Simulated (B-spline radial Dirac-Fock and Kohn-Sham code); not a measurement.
Level of theory: multi-electron Dirac-Fock with separately optimised hole states, Breit and Lamb-shift corrections added in first order; a radial atomic solver. Free neutral atoms.

**Question.** Order these X-ray lines by photon energy, lowest first.
A. Pm Lα1
B. Nd Lγ3
C. Eu Lγ3
D. Ba Lβ1
E. Rn Lℓ
F. Dy Lβ4

**Answer.** D (4828.3 eV), A (5431.2 eV), B (6896.1 eV), F (7207.5 eV), C (7788.8 eV), E (10128.1 eV).

Values without a named source are computed, but for edge energies of neutral atoms, which are taken from tables.
